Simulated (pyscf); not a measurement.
**`[O][Si]([Cl])([Cl])[Cl]`, doublet**

Gas-phase minimum from PySCF at ωB97X-D3(BJ)/def2-SVP, one conformer. Other isomers of •O–Si(Cl)(Cl)–Cl were not searched in full and may lie lower. 

```
Si
O 1 1.6722
Cl 1 2.0268 2 102.37
Cl 1 2.0269 2 111.23 3 119.23
Cl 1 2.0269 2 111.45 3 -119.19
```
Charge 0, spin multiplicity 2.

Properties at ωB97X-D3(BJ)/def2-SVP:

```json
{
  "harmonic_wavenumbers_unscaled": "107, 162, 227, 236, 239, 474, 656, 657, 900 cm⁻¹",
  "zero_point_energy": "5.2 kcal/mol",
  "rotational_symmetry_number": "1",
  "Entropy of this conformer at 298 K and 1 atm, rigid rotor and harmonic oscillator, modes under 100 cm⁻¹ raised to 100": "351.4 J/(mol K)",
  "dipole_moment": "0.70 D",
  "Spin expectation value S2": "0.753"
}
```

Single-point totals, which compare only within one level:

| level | total energy (hartree) |
|---|---|
| ωB97X-D3(BJ)/def2-TZVP | -1745.56907 |
| PBE/def2-TZVP | -1744.73557 |
| r²SCAN/def2-TZVP | -1745.37859 |
| B3LYP-D3(BJ)/def2-TZVP | -1745.59299 |
| PBE0-D3(BJ)/def2-TZVP | -1744.87733 |
| M06-2X/def2-TZVP | -1745.43234 |
| ωB97M-D3(BJ)/def2-TZVP | -1745.73453 |
